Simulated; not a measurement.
Valence configurations of the curium ion Cm2+ (all share [Rn]). All-electron calculation, Dirac Kohn-Sham, BLYP, spin-unpolarised, spherical densities, finite nucleus; open shells are shared between the two j in proportion to 2j + 1; Fermi nuclear charge, rms radius 5.8153 fm. Program: a radial shooting solver on a logarithmic mesh with Libxc functionals. Energies are relative to 5f8; eigenvalues in eV.

\begin{tabular}{lrrrrrr}
valence & E (eV) & e(5f5/2) & e(5f7/2) & e(6d3/2) & e(6d5/2) & e(7p1/2) \\ \hline
5f8 & 0.000 & -17.290 & -15.974 & - & - & - \\
5f7 6d1 & 4.497 & -21.066 & -19.661 & -15.000 & -14.203 & - \\
5f7 7p1 & 8.643 & -24.006 & -22.589 & - & - & -13.168 \\
5f7 7s1 & 3.164 & -22.623 & -21.211 & - & - & - \\
5f6 6d1 7p1 & 16.568 & -28.131 & -26.626 & -18.555 & -17.550 & -13.682 \\
5f6 6d2 & 11.574 & -25.098 & -23.603 & -16.339 & -15.425 & - \\
5f5 6d2 7p1 & 27.345 & -32.429 & -30.835 & -19.931 & -18.803 & -14.144 \\
5f7.5 7s0.5 & 1.115 & -19.870 & -18.506 & - & - & - \\
\end{tabular}

NIST lists [Rn] 5f8 as the ground configuration; this level of theory agrees among the configurations tried. The energies are those of spherical spin-averaged densities, not of single terms.

Timing: 8 timed runs behind this took 0.26 to 0.29 s of wall time each (median 0.28 s), on one thread (processor not recorded).
